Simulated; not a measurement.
Reactions of `S[SiH]1CN1`.

Computed with an electronic-structure code on PBE0-D4/def2-TZVP structures; ΔE is electronic, products minus reactants. CCSD(T)/CBS is the MP2 limit (def2-TZVPP, def2-QZVPP) plus CCSD(T) − MP2 in def2-TZVPP, frozen cores. This one scheme is used for every species. DFT in def2-TZVPP. B3LYP here is the variant with VWN-RPA as its local correlation; programs differ in this. Elements past krypton have def2 core potentials. For Ga, Te outer-core shells are correlated without core-valence functions, which leaves a few kJ/mol of doubt a bond. Scalar relativity is left out up to krypton. One conformer a species, not always the lowest. Close contacts that the SMILES don't draw, and that count in the energies: Ga···S 2.53 Å in `S[PH][GaH2]`.

```csv
reaction,B2PLYP (eV),CCSD/CBS(def2) (eV),PBE0-D4 (eV),B3LYP-D4 (eV),CCSD(T)/CBS(def2) (eV)
`S[SiH]1CN1` → `SC1N[SiH2]1`,1.05,1.06,1.05,1.03,1.05
`S[SiH]1CN1` → `CS[Si]N`,-1.07,-1.04,-0.99,-1.13,-1.04
`S[SiH]1CN1` + HCl → `Cl[SiH]1CN1` + H₂S,-0.38,-0.37,-0.33,-0.37,-0.35
`S[SiH]1CN1` + H₂ → `C1N[SiH2]1` + H₂S,0.43,0.44,0.51,0.48,0.49
`S[SiH]1CN1` + `CC[NH][AlH2]` → `C[SiH]1CN1` + `[AlH2][NH]CS`,0.72,0.74,0.71,0.69,0.73
`S[SiH]1CN1` + `BN` → `BN[SiH]1CN1` + H₂S,0.11,0.07,0.19,0.12,0.10
`S[SiH]1CN1` + `P[PH][GaH2]` → `P[SiH]1CN1` + `S[PH][GaH2]`,0.28,0.30,0.28,0.27,0.29
`S[SiH]1CN1` + `FC[TeH]` → `C1N[SiH2]1` + `FC(S)[TeH]`,1.23,1.24,1.24,1.20,1.21
`S[SiH]1CN1` → `NC([SiH3])=S`,0.12,0.30,0.25,0.06,0.25
`S[SiH]1CN1` → `C=N[SiH2]S`,-0.57,-0.52,-0.35,-0.60,-0.50
```

Largest T1 diagnostic: 0.018, for `NC([SiH3])=S`.

Wall-clock times of runs on species here (2 to 12 atoms): PBE0-D4/def2-TZVPP single point (20 runs), 0.05 to 4.5 s each; B3LYP-D4/def2-TZVPP single point (20 runs), 0.1 to 7.5 s each; PBE0-D4/def2-TZVP relaxation (20 runs), 0.15 to 72 s each; PBE0-D4/def2-TZVP vibrational analysis (19 runs), 0.15 s to 3.7 min each. They ran on 2 to 4 threads of various AMD EPYC, Arm Neoverse and Intel Xeon processors (where recorded). Some hosts were shared with other jobs. The program was a development build.
